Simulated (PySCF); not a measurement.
Members of one series of related molecules.

All values: PBE0/pcSseg-1 (PySCF) at GFN2-xTB geometries, gas phase, one conformer each.

Question: Rank by LUMO energy, lowest first.
A. `c1ccc2c(c1)[SiH2][SiH2]S2`
B. `S[SiH2]Cc1ccccc1`
C. `S[SiH2][SiH2]c1ccccn1`
D. `S[SiH2][SiH2]c1ccccc1`
E. `S[SiH2][SiH2]c1cccnc1`

Answer: C (-1.43 eV), E (-1.29 eV), A (-1.01 eV), D (-0.87 eV), B (-0.46 eV).

Question: Rank by the highest Hirshfeld charge on any atom, lowest value first.
A. `S[SiH2][SiH2]Nc1ccccc1`
B. `c1cccc(C[SiH2]S)c1`
C. `Oc1ccccc1[SiH2][SiH2]S`
D. `c1ccc2c(c1)[SiH2][SiH2]S2`

Answer: C (+0.234 e), D (+0.249 e), A (+0.284 e), B (+0.323 e).

Question: Rank by HOMO–LUMO gap, highest first.
A. `S[SiH2]Cc1ccccc1`
B. `S[SiH2][SiH2]c1ccccc1`
C. `c1ccc([SiH2][SiH2]S)c(c1)O`
D. `c1ccc2c(c1)[SiH2][SiH2]S2`
E. `S[SiH2][SiH2]c1ccncc1`

Answer: A (6.56 eV), B (6.29 eV), C (6.04 eV), E (5.86 eV), D (5.29 eV).

All values together:

| SMILES | change | formula | μ (D) | HOMO (eV) | LUMO (eV) | lowest IAO charge (e) | highest IAO charge (e) | lowest Hirshfeld charge (e) | highest Hirshfeld charge (e) |
| --- | --- | --- | --- | --- | --- | --- | --- | --- | --- |
| S[SiH2][SiH2]c1ccccc1 | parent | C6H10SSi2 | 2.66 | -7.16 | -0.87 | -0.312 (S) | +0.453 (Si) | -0.151 (S) | +0.241 (Si) |
| S[SiH2][SiH2]c1ccncc1 | ring CH replaced by N | C5H9NSSi2 | 1.16 | -7.25 | -1.40 | -0.315 (S) | +0.450 (Si) | -0.159 (N) | +0.247 (Si) |
| S[SiH2][SiH2]c1ccccn1 | ring CH replaced by N | C5H9NSSi2 | 4.83 | -6.74 | -1.43 | -0.358 (S) | +0.444 (Si) | -0.190 (S) | +0.240 (Si) |
| S[SiH2][SiH2]Nc1ccccc1 | NH inserted into a Si-C bond | C6H11NSSi2 | 1.43 | -6.19 | -0.93 | -0.609 (N) | +0.595 (Si) | -0.214 (N) | +0.284 (Si) |
| Oc1cccc([SiH2][SiH2]S)c1 | H on C replaced by OH | C6H10OSSi2 | 3.70 | -6.81 | -0.85 | -0.473 (O) | +0.458 (Si) | -0.184 (O) | +0.245 (Si) |
| c1ccc2c(c1)[SiH2][SiH2]S2 | ring closed by a new C-S bond | C6H8SSi2 | 1.69 | -6.30 | -1.01 | -0.288 (C) | +0.462 (Si) | -0.110 (C) | +0.249 (Si) |
| Oc1ccccc1[SiH2][SiH2]S | H on C replaced by OH | C6H10OSSi2 | 3.24 | -6.94 | -0.90 | -0.476 (O) | +0.457 (Si) | -0.166 (S) | +0.234 (Si) |
| S[SiH2]Cc1ccccc1 | Si replaced by C | C7H10SSi | 2.09 | -7.02 | -0.46 | -0.541 (C) | +0.708 (Si) | -0.159 (S) | +0.323 (Si) |
| S[SiH2][SiH2]c1cccnc1 | ring CH replaced by N | C5H9NSSi2 | 1.30 | -7.24 | -1.29 | -0.315 (S) | +0.450 (Si) | -0.161 (N) | +0.245 (Si) |

Conformers: `[SH:1][SiH2:2][SiH2:3][c:4]1[cH:5][cH:6][cH:7][cH:8][cH:9]1` with H–S1–Si2–Si3 57°, S1–Si2–Si3–C4 -172°, Si2–Si3–C4–C5 -15°; `[SH:1][SiH2:2][SiH2:3][c:4]1[cH:5][cH:6][n:7][cH:8][cH:9]1` with H–S1–Si2–Si3 -57°, S1–Si2–Si3–C4 177°, Si2–Si3–C4–C5 -86°; `[SH:1][SiH2:2][SiH2:3][c:4]1[cH:5][cH:6][cH:7][cH:8][n:9]1` with H–S1–Si2–Si3 -22°, S1–Si2–Si3–C4 42°, Si2–Si3–C4–C5 142°; `[SH:1][SiH2:2][SiH2:3][NH:4][c:5]1[cH:6][cH:7][cH:8][cH:9][cH:10]1` with H–S1–Si2–Si3 -51°, S1–Si2–Si3–N4 -176°, Si2–Si3–N4–C5 180°, Si3–N4–C5–C6 -178°; `[OH:1][c:2]1[cH:3][cH:4][cH:5][c:6]([SiH2:7][SiH2:8][SH:9])[cH:10]1` with H–O1–C2–C3 0°, C5–C6–Si7–Si8 51°, C6–Si7–Si8–S9 172°, Si7–Si8–S9–H 51°; `[OH:1][c:2]1[cH:3][cH:4][cH:5][cH:6][c:7]1[SiH2:8][SiH2:9][SH:10]` with H–O1–C2–C3 0°, C6–C7–Si8–Si9 128°, C7–Si8–Si9–S10 -32°, Si8–Si9–S10–H 34°; `[SH:1][SiH2:2][CH2:3][c:4]1[cH:5][cH:6][cH:7][cH:8][cH:9]1` with H–S1–Si2–C3 -38°, S1–Si2–C3–C4 57°, Si2–C3–C4–C5 -96°; `[SH:1][SiH2:2][SiH2:3][c:4]1[cH:5][cH:6][cH:7][n:8][cH:9]1` with H–S1–Si2–Si3 53°, S1–Si2–Si3–C4 -46°, Si2–Si3–C4–C5 82°.

Question: Give the shifts from the parent, `S[SiH2][SiH2]c1ccccc1`.

Answer: 
```tsv
SMILES	change in μ (D)	change in HOMO (eV)	change in LUMO (eV)
S[SiH2][SiH2]c1ccncc1	-1.50	-0.09	-0.53
S[SiH2][SiH2]c1ccccn1	+2.17	+0.42	-0.56
S[SiH2][SiH2]Nc1ccccc1	-1.23	+0.97	-0.06
Oc1cccc([SiH2][SiH2]S)c1	+1.04	+0.35	+0.02
c1ccc2c(c1)[SiH2][SiH2]S2	-0.97	+0.86	-0.14
Oc1ccccc1[SiH2][SiH2]S	+0.58	+0.22	-0.03
S[SiH2]Cc1ccccc1	-0.57	+0.14	+0.41
S[SiH2][SiH2]c1cccnc1	-1.36	-0.08	-0.42
```

Cost: 9 timed runs behind this (PBE0/pcSseg-1 NMR shielding; inputs of 17 to 21 atoms) took 74 s to 2.2 min of wall time each (median 98 s), on one thread of Arm Neoverse N1. The hosts were shared with other jobs.
